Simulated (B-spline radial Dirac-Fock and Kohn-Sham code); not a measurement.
**Atomic meitnerium: differential elastic cross section for electrons at 654 eV**

The computed values come from a B-spline atomic structure program: relativistic (Dirac) partial waves in the static field of the Dirac-Fock atom with Furness-McCarthy exchange, without polarisation or absorption potentials.

Input file task.json (cfg lists n, l and occupation; rrms is the nuclear radius in fm):

```json
{"items": [{
  "Z": 109,
  "q": 0,
  "cfg": [[1, 0, 2], [2, 0, 2], [2, 1, 6], [3, 0, 2], [3, 1, 6], [3, 2, 10], [4, 0, 2], [4, 1, 6], [4, 2, 10], [4, 3, 14], [5, 0, 2], [5, 1, 6], [5, 2, 10], [5, 3, 14], [6, 0, 2], [6, 1, 6], [6, 2, 7], [7, 0, 2]],
  "A": 277,
  "rrms": 6.0196,
  "do": "elastic",
  "energies": [[654.0, 0]],
  "theta": [0, 0.5, 1, 2, 4, 8, 12, 16, 24, 32, 45, 60, 75, 90, 105, 120, 135, 150, 165, 180]
}]}
```

Launch: `python xray2_run.py task.json out`

```
θ (°)  dσ/dΩ (a₀²/sr)  Sherman function
    0             130             0.000
  0.5             130             0.000
    1             128             0.000
    2             120            -0.001
    4            95.1            -0.002
    8            41.5            -0.004
   12            14.0            -0.007
   16            5.37             0.005
   24            2.70             0.059
   32            1.55             0.065
   45           0.117            -0.458
   60           0.766             0.071
   75           0.227             0.335
   90           0.202            -0.426
  105           0.445            -0.225
  120         0.00805            -0.731
  135           0.236             0.121
  150          0.0429             0.127
  165           0.452            -0.037
  180            1.29             0.000
```

The total elastic cross section is 13.0 a₀², the first transport cross section 3.42 a₀² and the second, weighted with (3/2) sin²θ, 4.48 a₀². The mean deflection is ⟨1 − cos θ⟩ = 0.264, and 12 % of the collisions scatter beyond 90°.

On this grid of angles the cross section has minima near 45°, 90°, 120°, 150°, from interference among the few low partial waves with large phase shifts.
